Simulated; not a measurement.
All-electron atom: the lawrencium ion Lr56+ in [Kr] 4d10 4f1.

Method: scalar-relativistic Kohn-Sham, LDA (Slater exchange, Perdew-Wang correlation), spin-unpolarised, spherical densities, point nucleus; computed with a radial shooting solver on a logarithmic mesh with Libxc functionals.

Energy parts (eV):
total: -958948.59
kinetic: 1216091.48
electron-nucleus: -2356977.46
Hartree: 193919.83
exchange-correlation: -11982.43

Orbitals (lengths in bohr, moments of r in powers of bohr; r(max) is where P^2 peaks):
orbital	occ.	eigenvalue (eV)	r(max)
1s	2	-157159.5	0.006458
2s	2	-33096.37	0.04004
2p	6	-26739.20	0.03567
3s	2	-10756.41	0.1143
3p	6	-9027.265	0.1201
3d	10	-7823.562	0.09872
4s	2	-4742.508	0.2462
4p	6	-4132.470	0.2658
4d	10	-3658.794	0.2631
4f	1	-3252.539	0.2152
5s	0	-2634.582	0.4505
5p	0	-2368.615	0.4863

The highest occupied level is 4f at -3252.5 eV. For comparison, the ionisation energy in NIST's Atomic Spectra Database is 3250 eV (theoretical). In exact Kohn-Sham theory the highest level is minus the ionisation energy, but local and semilocal functionals leave it too shallow, through self-interaction and a potential that decays too fast; potentials with the right tail come closer.

Beside tabulated values, note that spin-unpolarised runs miss the spin-polarisation part of the exchange energy of open shells, and scalar-relativistic runs lack spin-orbit coupling.

Time and hardware: the run behind this needed 0.18 s on one thread (processor not recorded).
